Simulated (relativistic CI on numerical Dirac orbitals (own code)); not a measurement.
Sensitivity of the levels of Mc16+ to α and to the nuclear radius

Calculated at this level of theory: Dirac-Coulomb-Breit CI, KLI orbitals optimised for each configuration, derivatives by finite differences, unscaled Slater integrals, QED left out (own radial code, finite nucleus).

Configurations in the expansion (outside the closed core [Xe] 4f14 5d10): 5f13 6s2 6p6, 5f14 6s2 6p5, 5f13 6s2 6p5 6d, 5f14 6s 6p6, 5f14 6s2 6p4 6d, 5f13 6s2 6p5 6f, 5f13 6s 6p6 6d, 5f14 6s 6p5 6d. Levels of other configurations are missing.

With x = (α/α₀)² − 1 an excitation energy changes as ω = ω₀ + qx; K = 2q/ω₀ is the relative enhancement. Terms are leading LS components, so labels can repeat. The field-shift factor is F = δν/δ⟨r²⟩ for the transition from the lowest level.

Lowest level 5f14 6s2 6p5 2P°_3/2.

```csv
Level,ω₀ (cm⁻¹),q (cm⁻¹),F (GHz/fm²)
5f13 6s2 6p6 2F°_7/2,439102,-307700,340
5f14 6s2 6p4 6d 4D_3/2,480917,23060,248
5f14 6s2 6p4 6d 4D_5/2,489109,27440,251
5f14 6s2 6p4 6d 4P_1/2,491505,28580,217
5f14 6s2 6p4 6d 2F_7/2,497898,23730,252
5f13 6s2 6p6 2F°_5/2,503403,-254000,387
5f14 6s2 6p4 6d 2D_3/2,527717,27290,255
5f14 6s2 6p4 6d 2F_7/2,548650,79510,326
5f14 6s2 6p4 6d 4F_9/2,551496,78550,332
5f14 6s2 6p5 2P°_1/2,558042,1.102e+06,-2780
5f14 6s2 6p4 6d 2P_1/2,567225,94880,150
5f14 6s2 6p4 6d 2D_5/2,597161,80190,334
5f14 6s2 6p4 6d 2P_3/2,615447,81460,310
5f14 6s2 6p4 6d 2D_5/2,629083,82900,301
5f13 6s2 6p5 6d 4D_7/2,911957,-282100,561
5f13 6s2 6p5 6d 4P_5/2,924148,-279500,562
5f13 6s2 6p5 6d 4D_7/2,924975,-275300,558
5f13 6s2 6p5 6d 4G_9/2,927464,-278900,566
5f13 6s2 6p5 6d 2P_3/2,928829,-279300,559
5f14 6s 6p6 2S_1/2,933152,376700,-4240
5f13 6s2 6p5 6d 2H_11/2,934012,-281100,565
5f13 6s2 6p5 6d 2F_5/2,934492,-278500,566
5f13 6s2 6p5 6d 4D_7/2,936445,-278400,563
```

At this charge transitions that keep the count of f electrons are usually good to a few per cent. Levels that differ in their count of f electrons can be misplaced by several ten thousand cm⁻¹, since the correlation energy of f electrons is missing or only estimated; rates across such gaps can be off by orders of magnitude.

Question: Which transition from the lowest level has the largest |K|?

Answer: 5f14 6s2 6p5 2P°_1/2 at 558042 cm⁻¹, K = 3.95.
